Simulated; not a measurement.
Reactions of `[AlH2][BH]CCl`.

Computed with an electronic-structure code on PBE0-D4/def2-TZVP structures; ΔE is electronic, products minus reactants. CCSD(T)/CBS is the MP2 limit (def2-TZVPP, def2-QZVPP) plus CCSD(T) − MP2 in def2-TZVPP, frozen cores. This one scheme is used for every species, atoms too. Open shells (•) are unrestricted, without spin–orbit coupling. Spin–orbit coupling would lower the free atoms: a little for Al, B, C, Cl. One conformer a species, not always the lowest. Close contacts that the SMILES don't draw, and that count in the energies: Cl···B 2.18 Å in `[AlH2][BH]CCl`; Cl···B 2.14 Å in `S[SiH2]BCCl`.

Q: Order these by ΔE at CCSD(T)/CBS, lowest first. (Estimate.)
A. `[AlH2][BH]CCl` → Al• + B• + C• + Cl• + 5 H•
B. `[AlH2][BH]CCl` → `[AlH2][BH]Cl` + `[CH2]` (triplet)
C. `[AlH2][BH]CCl` + `NCS` → `NC[S][AlH2]` + `BCCl`
D. `[AlH2][BH]CCl` + H₂O → `O[BH][AlH2]` + `CCl`
E. `[AlH2][BH]CCl` + `COB[SiH3]` → `CO[B]([AlH2])[SiH3]` + `BCCl`
F. `[AlH2][BH]CCl` + `C=N` → `C=[N][AlH2]` + `BCCl`
G. `[AlH2][BH]CCl` + `[SiH3]S` → `S[SiH2]BCCl` + `[AlH3]`

A: C (-140.0 kJ/mol), D (-119.4 kJ/mol), F (-101.6 kJ/mol), G (-23.6 kJ/mol), E (+18.0 kJ/mol), B (+322.1 kJ/mol), A (+2758.0 kJ/mol).

Largest T1 diagnostic: 0.018, for Al•.

Wall-clock times of runs on species here (3 to 13 atoms): PBE0-D4/def2-TZVPP single point (16 runs), 0.2 to 5 s each on 2 to 4 threads; PBE0-D4/def2-TZVP vibrational analysis (14 runs), 0.8 s to 3.1 min each on 2 threads. They ran on various AMD EPYC, Arm Neoverse and Intel Xeon processors (where recorded). Some hosts were shared with other jobs. The program was a development build.
